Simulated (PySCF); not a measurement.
Input of a run (PBE0-D3(BJ)/def2-SVP geometry optimisation, gas phase (PySCF 2.14.0)), started from GFN2-xTB:
```
{"job": {"xc": "PBE0", "basis": "def2-SVP", "d3": "d3bj", "grid": 1, "maxiter": 40, "shake": 0.03, "kind": "geom"}, "charge": 0, "multiplicity": 1}
Ga     0.630750    -0.596740     1.339550
C      0.061040    -2.355450     2.138860
C      0.672600    -3.506600     1.357010
C      2.305880     0.671910     1.782050
C      3.423630    -0.239630     2.011140
S      0.468900    -0.831750    -1.125690
C      1.877740     0.209500    -1.713030
Ga    -1.455260     0.654720    -1.082400
C     -1.031030     2.451730    -1.923440
C     -0.922550     2.246360    -3.468490
C     -3.068680    -0.708440    -1.295090
C     -2.918040    -1.810590    -0.254340
S     -1.505150     0.982970     1.352820
C     -0.718550     2.626570     1.506180
H     -1.022400    -2.514230     2.163730
H      0.409880    -2.318240     3.212700
H      0.475790    -4.426780     1.821730
H      1.792470    -3.385740     1.414460
H      0.405520    -3.527300     0.347090
H      1.907050     1.244730     2.725840
H      2.402590     1.412380     0.996120
H      4.320560     0.316420     2.306080
H      3.715140    -0.753970     1.084500
H      3.211210    -0.924360     2.822330
H      2.799270    -0.101000    -1.166890
H      1.589850     1.308960    -1.555740
H      1.959880    -0.036350    -2.723750
H     -0.079070     2.911070    -1.565180
H     -1.819890     3.130920    -1.789470
H     -0.719200     3.241780    -4.037640
H     -1.868090     1.855280    -3.895560
H     -0.107380     1.506930    -3.802180
H     -4.010830    -0.158640    -1.203740
H     -3.000690    -1.142980    -2.319360
H     -3.021180    -1.370710     0.708650
H     -1.968930    -2.328520    -0.345330
H     -3.720990    -2.475570    -0.354920
H     -1.305200     3.259380     1.001690
H      0.282910     2.653950     0.923680
H     -0.522040     2.891190     2.498890
```

Output (energies in Eh, forces in Eh/bohr):
```
step   0  E = -5040.61314859  max force = 0.081686
step   1  E = -5040.67304906  max force = 0.016301
step   2  E = -5040.67769898  max force = 0.008182
step   3  E = -5040.67862344  max force = 0.002335
step   4  E = -5040.67883014  max force = 0.002086
step   5  E = -5040.67898814  max force = 0.001243
step   6  E = -5040.67906776  max force = 0.001555
step   7  E = -5040.67916762  max force = 0.001220
step   8  E = -5040.67923351  max force = 0.000886
step   9  E = -5040.67927608  max force = 0.000677
step  10  E = -5040.67929106  max force = 0.000555
step  11  E = -5040.67929748  max force = 0.000514
step  12  E = -5040.67929896  max force = 0.000363
optimisation converged
```

Q: Summarise the run.

A: The energy falls by 1.800 eV over 13 energy and gradient evaluations, the largest force component goes from 0.0817 to 3.6e-04 Eh/bohr, and the atoms move by 0.253 Å rms after alignment. The bond that changes most is Ga1–S13 (ends: gallium bonded to 2 C and 2 S; sulfur bonded to C and 2 Ga), which shortens by 0.248 Å. Bonds longer at the end by more than 0.005 Å: 16 of 40; shorter: 22. Among the angles that change most is C5–C4–H21, from 118.1° to 110.5°. Among the dihedrals that turn most is Ga1–S6–C7–H26, from -73° to -57°. The energy never rose by more than 1e-6 Eh on the way. The first step brought 91 % of the lowering.

Q: What are the final bond lengths?

A: Ga1–C2 1.979 Å, Ga1–C4 1.985 Å, Ga1–S6 2.421 Å, Ga1–S13 2.409 Å, C2–C3 1.526 Å, C2–H15 1.101 Å, C2–H16 1.104 Å, C3–H17 1.103 Å, C3–H18 1.102 Å, C3–H19 1.102 Å, C4–C5 1.527 Å, C4–H20 1.104 Å, C4–H21 1.102 Å, C5–H22 1.103 Å, C5–H23 1.103 Å, C5–H24 1.102 Å, S6–C7 1.820 Å, S6–Ga8 2.418 Å, C7–H25 1.098 Å, C7–H26 1.097 Å, C7–H27 1.098 Å, Ga8–C9 1.983 Å, Ga8–C11 1.976 Å, Ga8–S13 2.415 Å, C9–C10 1.526 Å, C9–H28 1.103 Å, C9–H29 1.104 Å, C10–H30 1.103 Å, C10–H31 1.102 Å, C10–H32 1.102 Å. Numbering counts from 1 in the input's order; the species is (Et2Ga-mu-SMe)2 (C10H26Ga2S2).

The run used 370 basis functions and 83 SCF cycles in all. The run took 14 min wall, 30 min CPU on 2 threads of an Intel Xeon 6975P-C, no GPU, shared host, and the process peaked at 4.2 GiB of memory.

Stationary, but not proved a minimum. The numbers are those of one conformer.
